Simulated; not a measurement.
The fermium ion Fm10+, 90 electrons, occupied as [Rn] 5f4 (the NIST ground configuration).

Calculated with a radial shooting solver on a logarithmic mesh with Libxc functionals: non-relativistic Kohn-Sham, LB94 model potential, spin-polarised, spherical densities, point nucleus; open shells are filled with parallel spins first (spin-orbit coupling, left out, can overturn this in heavy ions); relativity is left out, which matters for an element this heavy.

Energy parts (Ry):
kinetic: 62607.9586
electron-nucleus: -147231.0316
Hartree: 23092.9942
(The LB94 potential has no energy functional, so no total or exchange-correlation energy is given.)

Orbitals (lengths in bohr, moments of r in powers of bohr; r(max) is where P^2 peaks; r(90%) holds 90 % of the orbital's charge):
orbital  occ.  eigenvalue (Ry)       <r^4>   r(max)  r(90%)      <r>
1s down     1        -8812.789   2.333e-07  0.01004  0.0268  0.01510
1s up       1        -8812.789   2.333e-07  0.01004  0.0268  0.01510
2s down     1        -1567.986  0.00003599  0.05416  0.0964  0.06300
2s up       1        -1567.982  0.00003599  0.05416  0.0964  0.06300
2p down     3        -1522.442  0.00002217  0.04186  0.0854  0.05305
2p up       3        -1522.439  0.00002217  0.04186  0.0854  0.05305
3s up       1        -417.6659    0.001124   0.1456   0.226   0.1557
3s down     1        -417.6255    0.001124   0.1456   0.226   0.1557
3p up       3        -394.8078   0.0009660   0.1361   0.219   0.1474
3p down     3        -394.7740   0.0009658   0.1361   0.219   0.1473
3d up       5        -351.9198   0.0006051   0.1057   0.195   0.1272
3d down     5        -351.9018   0.0006049   0.1057   0.195   0.1272
4s up       1        -120.9891     0.02039   0.3143   0.464   0.3275
4s down     1        -120.9771     0.02041   0.3144   0.465   0.3276
4p up       3        -110.0704     0.02055   0.3102   0.466   0.3254
4p down     3        -110.0558     0.02057   0.3103   0.467   0.3256
4d up       5        -89.59754     0.02033   0.2966   0.467   0.3184
4d down     5        -89.57469     0.02035   0.2967   0.467   0.3185
4f up       7        -61.02276     0.01816   0.2465   0.456   0.2990
4f down     7        -60.98263     0.01819   0.2466   0.456   0.2992
5s up       1        -37.36745      0.3098   0.6280   0.914   0.6523
5s down     1        -37.27299      0.3074   0.6273   0.912   0.6510
5p up       3        -32.85055      0.3559   0.6418   0.948   0.6718
5p down     3        -32.74591      0.3527   0.6410   0.946   0.6703
5d up       5        -24.75268      0.4917   0.6732    1.03   0.7193
5d down     5        -24.62690      0.4862   0.6720    1.03   0.7171
5f up       4        -14.73751       1.034   0.7457    1.25   0.8410
5f down     0        -14.57893       1.026   0.7427    1.25   0.8380
6s up       1        -14.47242       4.437    1.232    1.78    1.278
6s down     1        -14.29779       4.536    1.235    1.79    1.285
6p up       3        -12.82509       5.676    1.301    1.89    1.357
6p down     3        -12.66847       5.830    1.306    1.91    1.366

The highest occupied level is 6p down at -172.36 eV. The configuration is held as typed, so some empty levels lie below it. The density falls to 0.001 e/bohr^3 at r = 2.73 bohr.

Cost: the run behind this took 0.24 s of wall time on one thread (processor not recorded).
